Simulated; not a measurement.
Polarisabilities and homonuclear dispersion coefficients (atomic units). Calculated with a radial shooting solver on a logarithmic mesh with Libxc functionals: scalar-relativistic Kohn-Sham, exchange-only LDA, spin-polarised, spherical densities, finite nucleus; open shells are filled with parallel spins first (spin-orbit coupling, left out, can overturn this in heavy ions); Fermi nuclear charge, rms radius of each element as measured or else 0.836 A^(1/3) + 0.57 fm. Response by self-consistent Sternheimer equations with the Hartree and adiabatic exchange-only LDA kernel, the relativistic mass of each level held fixed and spin-orbit coupling left out. For heavy and open-shell atoms this level of theory can miss by tens of per cent. "Uncoupled" leaves out the induced potential. Quadrupole and octupole values are given only where no p, d or f shell is open.

species,configuration,alpha1 (bohr^3),"alpha1, uncoupled",alpha2 (bohr^5),alpha3 (bohr^7),C6,C8,recommended alpha1
Mn,[Ar] 3d5 4s2,80.22,139.6,-,-,756.1,-,68 +/- 9
Os2+,[Xe] 4f14 5d6,12.10,18.95,-,-,78.52,-,-
Pa+,[Rn] 5f2 7s2,86.75,195.9,-,-,1164,-,-
O+,[He] 2s2 2p3,2.780,3.507,-,-,5.532,-,-
Er3+,[Xe] 4f11,5.129,10.27,-,-,26.55,-,-
Al+,[Ne] 3s2,23.92,42.19,136.2,1255,120.6,4157,-

Recommended values: Schwerdtfeger and Nagle, table of static dipole polarisabilities (2023 update), measured or computed.

Timing: 6 timed runs behind this took 0.51 to 4.7 s of wall time each (median 2.3 s), on one thread (processor not recorded).
